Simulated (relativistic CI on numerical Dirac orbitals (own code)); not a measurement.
## Energy levels of Bh29+

Calculated at this level of theory: Dirac-Coulomb-Breit CI, KLI orbitals optimised for each configuration, a model potential for QED, unscaled Slater integrals (own radial code, finite nucleus).

Configurations in the expansion (outside the closed core [Kr] 4d10 4f14): 5s²5p⁶5d¹⁰, 5s²5p⁶5d⁹5f, 5s²5p⁶5d⁹6s, 5s²5p⁶5d⁹5g, 5s²5p⁵5d¹⁰5f, 5s²5p⁶5d⁹6p, 5s²5p⁵5d¹⁰5g, 5s5p⁶5d¹⁰5f, 5s²5p⁶5d⁹6d, 5s²5p⁵5d¹⁰6s, 5s²5p⁶5d⁹7s, 5s²5p⁶5d⁹6f, 5s5p⁶5d¹⁰5g, 5s²5p⁵5d¹⁰6p, 5s²5p⁶5d⁹7p, 5s²5p⁶5d⁹6g, 5s²5p⁶5d⁹7d, 5p⁶5d¹⁰5f², 5p⁶5d⁹5f³, 5p⁶5d⁹5f²6s, 5p⁶5d⁹5f²5g, 5p⁵5d¹⁰5f³, 5p⁶5d⁹5f²6p, 5p⁵5d¹⁰5f²5g. Double excitations out of closed p, d and f shells are left out; levels of such configurations are missing from the list, as are those of other unlisted configurations, and high levels can miss mixing partners. These lack a partner that the ground configuration has and come out too high: 5s²5p⁶5d⁹6d, 5s²5p⁵5d¹⁰6s, 5s²5p⁶5d⁹7s, 5s²5p⁶5d⁹6f, 5s²5p⁵5d¹⁰6p.

| No. | Configuration | Term | J | E (eV) | % | Lifetime (s) | jj configuration (%) |
| --- | --- | --- | --- | --- | --- | --- | --- |
| 1 | 5s²5p⁶5d¹⁰ | ¹S | 0 | 0.000 | 100 |  | closed (100) |
| 2 | 5s²5p⁶5d⁹5f | ³P° | 0 | 173.781 | 100 |  | 5d5/2^5 5f5/2 (100) |
| 3 | 5s²5p⁶5d⁹5f | ³P° | 1 | 176.089 | 77 | 1.09e-08 | 5d5/2^5 5f5/2 (91) |
| 4 | 5s²5p⁶5d⁹5f | ³H° | 5 | 179.150 | 57 |  | 5d5/2^5 5f5/2 (100) |
| 5 | 5s²5p⁶5d⁹5f | ³D° | 2 | 179.541 | 53 | 1.87e-04 | 5d5/2^5 5f5/2 (93) |
| 6 | 5s²5p⁶5d⁹5f | ³F° | 3 | 181.634 | 58 | 6.17e-03 | 5d5/2^5 5f5/2 (95) |
| 7 | 5s²5p⁶5d⁹5f | ³G° | 4 | 182.131 | 49 | 1.32e-02 | 5d5/2^5 5f5/2 (99) |
| 8 | 5s²5p⁶5d⁹5f | ³H° | 6 | 183.921 | 100 | 1.39e-03 | 5d5/2^5 5f7/2 (100) |
| 9 | 5s²5p⁶5d⁹5f | ¹D° | 2 | 184.936 | 52 | 1.22e-05 | 5d5/2^5 5f7/2 (93) |
| 10 | 5s²5p⁶5d⁹5f | ³F° | 4 | 187.711 | 65 | 6.47e-04 | 5d5/2^5 5f7/2 (99) |
| 11 | 5s²5p⁶5d⁹5f | ³G° | 5 | 189.116 | 81 | 4.14e-04 | 5d5/2^5 5f7/2 (100) |
| 12 | 5s²5p⁶5d⁹5f | ³D° | 3 | 190.035 | 44 | 1.68e-04 | 5d5/2^5 5f7/2 (94) |
| 13 | 5s²5p⁶5d⁹5f | ³D° | 1 | 194.790 | 73 | 3.06e-12 | 5d5/2^5 5f7/2 (56) |
| 14 | 5s²5p⁶5d⁹6s | ³D | 3 | 195.213 | 100 | 4.07e-06 | 5d5/2^5 6s (100) |
| 15 | 5s²5p⁶5d⁹6s | ¹D | 2 | 196.529 | 56 | 2.89e-08 | 5d5/2^5 6s (100) |
| 16 | 5s²5p⁶5d⁹5f | ³H° | 4 | 205.528 | 81 | 6.51e-06 | 5d3/2^3 5d5/2^6 5f5/2 (99) |
| 17 | 5s²5p⁶5d⁹5f | ¹D° | 2 | 206.993 | 45 | 4.77e-06 | 5d3/2^3 5d5/2^6 5f5/2 (93) |
| 18 | 5s²5p⁶5d⁹5f | ³G° | 3 | 211.007 | 71 | 4.37e-06 | 5d3/2^3 5d5/2^6 5f5/2 (96) |
| 19 | 5s²5p⁶5d⁹5f | ³D° | 2 | 211.012 | 46 | 3.16e-06 | 5d3/2^3 5d5/2^6 5f7/2 (92) |
| 20 | 5s²5p⁶5d⁹5f | ¹H° | 5 | 213.217 | 43 | 5.52e-06 | 5d3/2^3 5d5/2^6 5f7/2 (100) |
| 21 | 5s²5p⁶5d⁹5f | ³F° | 3 | 215.437 | 35 | 1.27e-06 | 5d3/2^3 5d5/2^6 5f7/2 (96) |
| 22 | 5s²5p⁶5d⁹5f | ³G° | 4 | 215.921 | 47 | 5.02e-06 | 5d3/2^3 5d5/2^6 5f7/2 (99) |
| 23 | 5s²5p⁶5d⁹6s | ³D | 1 | 222.498 | 100 | 3.16e-07 | 5d3/2^3 5d5/2^6 6s (100) |
| 24 | 5s²5p⁶5d⁹6s | ³D | 2 | 223.430 | 56 | 2.23e-08 | 5d3/2^3 5d5/2^6 6s (100) |
| 25 | 5s²5p⁶5d⁹5f | ¹P° | 1 | 240.464 | 92 | 1.12e-13 | 5d3/2^3 5d5/2^6 5f5/2 (62) |
| 26 | 5s²5p⁶5d⁹6p | ³P° | 2 | 240.483 | 51 | 4.45e-11 | 5d5/2^5 6p1/2 (100) |
| 27 | 5s²5p⁶5d⁹6p | ³F° | 3 | 241.423 | 45 | 4.18e-11 | 5d5/2^5 6p1/2 (100) |
| 28 | 5s²5p⁶5d⁹6p | ³F° | 2 | 268.084 | 76 | 4.22e-11 | 5d3/2^3 5d5/2^6 6p1/2 (100) |
| 29 | 5s²5p⁶5d⁹6p | ³D° | 1 | 270.745 | 48 | 3.94e-13 | 5d3/2^3 5d5/2^6 6p1/2 (98) |
| 30 | 5s²5p⁶5d⁹6p | ³F° | 4 | 305.229 | 100 | 3.08e-12 | 5d5/2^5 6p3/2 (100) |
| 31 | 5s²5p⁶5d⁹6p | ¹D° | 2 | 305.960 | 48 | 3.26e-12 | 5d5/2^5 6p3/2 (99) |
| 32 | 5s²5p⁶5d⁹6p | ¹P° | 1 | 306.027 | 59 | 4.69e-13 | 5d5/2^5 6p3/2 (99) |
| 33 | 5s²5p⁶5d⁹6p | ³D° | 3 | 307.727 | 72 | 2.89e-12 | 5d5/2^5 6p3/2 (100) |
| 34 | 5s²5p⁶5d⁹6p | ³P° | 0 | 330.713 | 100 | 3.26e-12 | 5d3/2^3 5d5/2^6 6p3/2 (100) |
| 35 | 5s²5p⁶5d⁹6p | ³P° | 1 | 333.035 | 46 | 2.11e-12 | 5d3/2^3 5d5/2^6 6p3/2 (99) |
| 36 | 5s²5p⁶5d⁹6p | ³F° | 3 | 333.249 | 53 | 3.05e-12 | 5d3/2^3 5d5/2^6 6p3/2 (100) |
| 37 | 5s²5p⁶5d⁹6p | ³D° | 2 | 334.594 | 54 | 2.96e-12 | 5d3/2^3 5d5/2^6 6p3/2 (100) |
| 38 | 5s²5p⁵5d¹⁰5f | ³D | 1 | 352.680 | 57 | 7.45e-12 | 5p3/2^3 5f5/2 (57) |
| 39 | 5s²5p⁵5d¹⁰5f | ³D | 2 | 357.129 | 41 | 5.32e-12 | 5p3/2^3 5f5/2 (43) |
| 40 | 5s²5p⁵5d¹⁰5f | ³F | 3 | 362.825 | 28 | 3.43e-12 | 5d5/2^5 5g9/2 (28) |
| 41 | 5s²5p⁵5d¹⁰5f | ³G | 4 | 364.353 | 44 | 1.23e-12 | 5p3/2^3 5f5/2 (72) |
| 42 | 5s²5p⁵5d¹⁰5f | ¹F | 3 | 365.672 | 32 | 2.12e-12 | 5p3/2^3 5f5/2 (38) |
| 43 | 5s²5p⁵5d¹⁰5f | ³G | 5 | 366.858 | 61 | 1.32e-12 | 5p3/2^3 5f7/2 (61) |
| 44 | 5s²5p⁶5d⁹5g | ³I | 7 | 370.810 | 100 | 8.42e-13 | 5d5/2^5 5g9/2 (100) |
| 45 | 5s²5p⁶5d⁹6d | ³P | 1 | 371.056 | 44 | 1.11e-12 | 5d5/2^5 6d3/2 (96) |
| 46 | 5s²5p⁶5d⁹5g | ³F | 4 | 371.136 | 31 | 1.68e-12 | 5d5/2^5 5g9/2 (49) |
| 47 | 5s²5p⁶5d⁹5g | ³I | 6 | 371.342 | 55 | 7.82e-13 | 5d5/2^5 5g7/2 (99) |
| 48 | 5s²5p⁶5d⁹6d | ³G | 4 | 373.586 | 51 | 9.12e-13 | 5d5/2^5 6d3/2 (99) |
| 49 | 5s²5p⁶5d⁹6d | ³D | 2 | 373.961 | 50 | 1.01e-12 | 5d5/2^5 6d3/2 (99) |
| 50 | 5s²5p⁶5d⁹5g | ¹H | 5 | 374.662 | 43 | 7.56e-13 | 5d5/2^5 5g7/2 (92) |
| 51 | 5s²5p⁶5d⁹6d | ³F | 3 | 375.163 | 48 | 9.25e-13 | 5d5/2^5 6d3/2 (99) |
| 52 | 5s²5p⁶5d⁹5g | ³H | 6 | 375.450 | 81 | 8.07e-13 | 5d5/2^5 5g9/2 (99) |
| 53 | 5s²5p⁶5d⁹5g | ³F | 2 | 376.269 | 28 | 2.65e-12 | 5d5/2^5 5g9/2 (40) |
| 54 | 5s²5p⁶5d⁹5g | ³G | 4 | 377.290 | 30 | 5.55e-13 | 5d5/2^5 5g7/2 (77) |
| 55 | 5s²5p⁶5d⁹5g | ³G | 3 | 378.465 | 29 | 4.13e-13 | 5d5/2^5 5g7/2 (62) |
| 56 | 5s²5p⁶5d⁹5g | ³D | 1 | 378.628 | 57 | 3.17e-13 | 5d5/2^5 5g7/2 (57) |
| 57 | 5s²5p⁶5d⁹5g | ³F | 2 | 378.819 | 41 | 3.61e-13 | 5d5/2^5 5g7/2 (62) |
| 58 | 5s²5p⁶5d⁹5g | ³G | 5 | 379.186 | 40 | 5.05e-13 | 5d5/2^5 5g9/2 (58) |
| 59 | 5s²5p⁵5d¹⁰5f | ³F | 4 | 381.650 | 42 | 4.18e-13 | 5p3/2^3 5f7/2 (57) |
| 60 | 5s²5p⁵5d¹⁰5f | ³D | 3 | 381.979 | 23 | 3.74e-13 | 5p3/2^3 5f7/2 (53) |
| 61 | 5s²5p⁵5d¹⁰5f | ¹D | 2 | 382.269 | 34 | 4.07e-13 | 5p3/2^3 5f7/2 (57) |
| 62 | 5s²5p⁶5d⁹6d | ¹P | 1 | 383.288 | 55 | 1.77e-12 | 5d5/2^5 6d5/2 (97) |
| 63 | 5s²5p⁵5d¹⁰6s | ³P° | 2 | 383.944 | 99 | 6.02e-13 | 5p3/2^3 6s (99) |
| 64 | 5s²5p⁶5d⁹6d | ³G | 5 | 384.259 | 99 | 1.83e-12 | 5d5/2^5 6d5/2 (99) |
| 65 | 5s²5p⁶5d⁹6d | ³D | 3 | 385.695 | 60 | 1.70e-12 | 5d5/2^5 6d5/2 (99) |
| 66 | 5s²5p⁶5d⁹6d | ¹D | 2 | 385.766 | 48 | 1.63e-12 | 5d5/2^5 6d5/2 (98) |
| 67 | 5s²5p⁵5d¹⁰6s | ¹P° | 1 | 385.770 | 66 | 2.22e-13 | 5p3/2^3 6s (99) |
| 68 | 5s²5p⁶5d⁹6d | ³F | 4 | 386.528 | 81 | 1.68e-12 | 5d5/2^5 6d5/2 (100) |
| 69 | 5s²5p⁶5d⁹6d | ³P | 0 | 390.492 | 82 | 1.45e-12 | 5d5/2^5 6d5/2 (81) |
| 70 | 5s²5p⁶5d⁹5g | ³D | 3 | 397.495 | 59 | 8.25e-13 | 5d3/2^3 5d5/2^6 5g9/2 (90) |

Energies count from the lowest computed level; ° marks odd parity; lifetimes are radiative, by E1, M1, E2, M2, E3 decay to levels of this space only; some are left blank where a channel outside the calculation adds to the decay or the decay crosses a small, uncertain gap. Filled j subshells are mostly left out of the jj labels.

The mean weight of the leading LS term, summed over parents, in these 70 levels is 60 %, and that of the leading jj configuration (from the same eigenvectors) 87 %, so jj coupling describes them better and the LS labels are nominal.

At this charge energies of transitions that change n are usually good to better than 1 %, and those within a shell (Δn = 0) to a few per cent.

LS names give the leading component of a level, which can be under half, so a name can repeat, a term be missing and a line seem to break the LS rules.

The calculation behind this needed 5 s of wall time on one thread of Arm Neoverse V1. The host was shared, so the time is rough.
